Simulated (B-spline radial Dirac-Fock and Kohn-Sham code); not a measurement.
# Magnetic form factor of the 5d shell of Mt³³⁺

System: the Mt³³⁺ ion, configuration [Xe] 4f14 5d8 (predicted ground configuration).

The run's input, task.json:

```json
{"items": [{
  "Z": 109,
  "q": 33,
  "cfg": [[1, 0, 2], [2, 0, 2], [2, 1, 6], [3, 0, 2], [3, 1, 6], [3, 2, 10], [4, 0, 2], [4, 1, 6], [4, 2, 10], [4, 3, 14], [5, 0, 2], [5, 1, 6], [5, 2, 8]],
  "A": 277,
  "rrms": 6.0196,
  "do": ["scatter"],
  "s": [0.0, 0.05, 0.1, 0.15, 0.2, 0.25, 0.3, 0.35, 0.4, 0.45, 0.5, 0.6, 0.7, 0.8, 0.9, 1.0, 1.1, 1.2, 1.4, 1.6, 1.8, 2.0, 2.5, 3.0, 3.5, 4.0, 5.0, 6.0],
  "pz": [0, 0.1, 0.2, 0.3, 0.4, 0.5, 0.6, 0.8, 1.0, 1.2, 1.4, 1.6, 1.8, 2.0, 2.5, 3.0, 4.0, 5.0, 7.0, 10.0, 15.0, 20.0, 30.0, 40.0, 60.0, 100.0],
  "hv_scatter": [2000, 5000, 10000, 20000, 30000, 100000, 200000, 500000]
}]}
```

Command: `python xray_run.py task.json out`

Level of theory: Dirac-Fock densities; a B-spline atomic structure program. ⟨j_K⟩ is the integral of the 5d radial density with the spherical Bessel function j_K(4πsr), s = sin θ/λ.

```
s (Å⁻¹)     ⟨j0⟩    ⟨j2⟩    ⟨j4⟩
      0   1.0000  0.0000  0.0000
   0.05   0.9935  0.0026  0.0000
    0.1   0.9741  0.0103  0.0000
   0.15   0.9425  0.0227  0.0002
    0.2   0.8997  0.0393  0.0006
   0.25   0.8471  0.0594  0.0013
    0.3   0.7862  0.0819  0.0026
   0.35   0.7189  0.1059  0.0047
    0.4   0.6471  0.1305  0.0076
   0.45   0.5728  0.1545  0.0115
    0.5   0.4979  0.1771  0.0166
    0.6   0.3532  0.2144  0.0300
    0.7   0.2253  0.2374  0.0475
    0.8   0.1219  0.2439  0.0675
    0.9   0.0467  0.2341  0.0882
      1  -0.0007  0.2108  0.1071
    1.1  -0.0239  0.1781  0.1222
    1.2  -0.0281  0.1407  0.1320
    1.4  -0.0036  0.0680  0.1331
    1.6   0.0317  0.0164  0.1124
```

Radial moments of the shell: ⟨r²⟩ = 0.3552, ⟨r⁴⟩ = 0.1752, ⟨r⁶⟩ = 0.1096 in powers of bohr.

Values without a named source are computed, but for edge energies of neutral atoms, which are taken from tables.
